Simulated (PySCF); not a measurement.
**Correlation energy of Ge⁻ (germanium, charge -1)**

[Ar] 3d10 4s2 4p3, high-spin 4S determinant. Computed with PySCF 2.14 in aug-cc-pVQZ-DK (8s7p5d3f2g, 93 functions), with the spin-free X2C one-electron Hamiltonian (Gaussian nucleus). Frozen: [Ar] 3d10; 5 electrons correlated.

| level | correlation energy (mhartree) |
| --- | --- |
| CCSD | -83.26 |
| (T) | -4.03 |
| CCSD(T) | -87.29 |

Diagnostics: T1 = 0.0074, D1 = 0.0173, largest double amplitude 0.040.

**Question.** Is a single reference adequate?

**Answer.** Yes, within this model without spin-orbit coupling: T1 lies below 0.03 and no double amplitude reaches 0.07.
